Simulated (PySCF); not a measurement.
Spectrum to structure. Method used: TDDFT B3LYP/def2-SVPD, vertical, gas phase, core orbitals frozen in the response (PySCF 2.14.0, density-fitted response routines). Geometries: GFN2-xTB, one conformer each.

```tsv
state	ν̃ (cm⁻¹)	f	main configurations (H = HOMO, L = LUMO)
S1	51390	0.0003	H→L (99%)
S2	56590	0.022	H-1→L (85%), H-2→L (13%)
S3	57060	0.0025	H→L+1 (82%), H→L+2 (9%)
S4	58820	0.024	H→L+2 (59%), H-2→L (21%), H→L+1 (15%)
S5	59350	0.0019	H-1→L+1 (74%), H-1→L+2 (16%)
S6	59370	0.189	H-2→L (56%), H→L+2 (29%), H-1→L (10%)
S7	60390	0.0067	H-2→L+1 (50%), H-3→L (30%), H-2→L+2 (13%)
S8	61170	0.017	H-3→L (44%), H-1→L+2 (25%), H-1→L+1 (15%)
```

Triplets computed (Tamm–Dancoff): 6.16, 6.45, 6.64 eV.

Question: Which structure fits?
A. `Cc1pcccc1F`
B. `[SiH3]C1CCSCC1`
C. `FC(F)(F)[SiH]1C[SiH2]C1`

Answer: C. Its S1, at 6.37 eV, is the highest among the candidates; the nearest of the others has S1 at 5.23 eV. S1 is HOMO→LUMO (99%). Löwdin shares by element: HOMO carbon 37% or more, silicon 31% (atoms not listed hold the other 32%); LUMO silicon 38%, carbon 22% or more (atoms not listed hold the other 41%). At the same level the other candidates give, for their lowest levels:
- `Cc1pcccc1F`: 4.65 eV (f 0.006); 5.01 eV (f 0.015); 5.07 eV (f 0.096); 5.61 eV (f 0.000); 5.88 eV (f 0.303); T1 3.25 eV; HOMO -7.00, LUMO -1.78 eV
- `[SiH3]C1CCSCC1`: 5.23 eV (f 0.001); 5.53 eV (f 0.023); 5.91 eV (f 0.032); 5.99 eV (f 0.004); 6.30 eV (f 0.023); T1 4.86 eV; HOMO -6.04, LUMO 0.18 eV

The values belong to the conformer `[F:1][C:2]([F:3])([F:4])[SiH:5]1[CH2:6][SiH2:7][CH2:8]1`: F1–C2–Si5–C6 -71°.

Cost: 3 timed runs behind this (TDDFT B3LYP/def2-SVPD; inputs of 14 to 19 atoms) took 62 s to 1.9 min of wall time each, on one thread of various Arm Neoverse and Intel Xeon processors. The hosts were shared with other jobs.
